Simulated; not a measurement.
Reactions of `[SiH3][SnH]([Cl])[Cl]`.

Gas-phase electronic energies from the program, PBE0-D4/def2-TZVP geometries. CCSD(T)/CBS is the MP2 limit (def2-TZVPP, def2-QZVPP) plus CCSD(T) − MP2 in def2-TZVPP, frozen cores. DFT in def2-TZVPP. Elements past krypton have def2 core potentials. For In, Se, Sn outer-core shells are correlated without core-valence functions, which leaves a few kJ/mol of doubt a bond. Scalar relativity is left out up to krypton. One conformer a species, not always the lowest.

```csv
reaction,CCSD(T)/CBS(def2) (kJ/mol)
`[SiH3][SnH]([Cl])[Cl]` + `[CH3][Al]([F])[BH]O` → `[CH3][Al]([SiH3])[BH]O` + `[F][SnH]([Cl])[Cl]`,179
`[SiH3][SnH]([Cl])[Cl]` + `C[NH][In]([F])[F]` → `C[NH][SnH]([Cl])[Cl]` + `[F][In]([F])[SiH3]`,?
`[SiH3][SnH]([Cl])[Cl]` + `C[SiH2]S[SiH2]F` → `[F][SnH]([SiH3])[Cl]` + `C[SiH2]S[SiH2]Cl`,80
`[SiH3][SnH]([Cl])[Cl]` + `OC1(F)C=C1` → `FC1([SiH3])C=C1` + `[OH][SnH]([Cl])[Cl]`,-34
`[SiH3][SnH]([Cl])[Cl]` + `N[SiH](Cl)Cl` → `[SiH3]N[SiH](Cl)Cl` + `[Cl][SnH2][Cl]`,-16
`[SiH3][SnH]([Cl])[Cl]` + `C#CC(C)C` → `C#[C][SnH]([Cl])[Cl]` + `CC(C)[SiH3]`,?
`[SiH3][SnH]([Cl])[Cl]` + `[F][SnH]([SH])[Cl]` → `[F][Sn]([SiH3])([Cl])[Cl]` + `[SH][SnH2][Cl]`,-3
`[SiH3][SnH]([Cl])[Cl]` + `CC[SiH2][SeH]` → `[Cl][SnH]([Cl])[SeH]` + `CC[SiH2][SiH3]`,?
`[SiH3][SnH]([Cl])[Cl]` + `SC1=C[Se][SiH2]1` → `[SH][SnH]([Cl])[Cl]` + `[SiH3]C1=C[Se][SiH2]1`,-79
`[SiH3][SnH]([Cl])[Cl]` + `O[SiH2]PO` → `O[SiH2]P[SiH3]` + `[OH][SnH]([Cl])[Cl]`,-51
```

(1) Fill in the missing values. (Best estimate.)

Largest T1 diagnostic: 0.016, for `[F][In]([F])[SiH3]`.

Answers

(1) The program gave: `[SiH3][SnH]([Cl])[Cl]` + `C[NH][In]([F])[F]` → `C[NH][SnH]([Cl])[Cl]` + `[F][In]([F])[SiH3]`: -23.3 kJ/mol; `[SiH3][SnH]([Cl])[Cl]` + `C#CC(C)C` → `C#[C][SnH]([Cl])[Cl]` + `CC(C)[SiH3]`: +19.5 kJ/mol; `[SiH3][SnH]([Cl])[Cl]` + `CC[SiH2][SeH]` → `[Cl][SnH]([Cl])[SeH]` + `CC[SiH2][SiH3]`: +22.1 kJ/mol.

Wall times of runs on species here (5 to 14 atoms): PBE0-D4/def2-TZVPP single point (30 runs), 1.6 to 12 s each on 2 to 4 threads; MP2/def2-QZVPP single point (27 runs), 8 to 63 s each on 2 to 4 threads; PBE0-D4/def2-TZVP relaxation (30 runs), 11 s to 3.5 min each on 2 to 4 threads, plus one NVIDIA H100 GPU for one of the runs; PBE0-D4/def2-TZVP vibrational analysis (24 runs), 22 s to 5.2 min each on 2 to 4 threads, plus one NVIDIA H100 GPU for one of the runs. They ran on various AMD EPYC, Arm Neoverse and Intel Xeon processors (where recorded). Some hosts and some GPUs were shared, and the program was a development build.
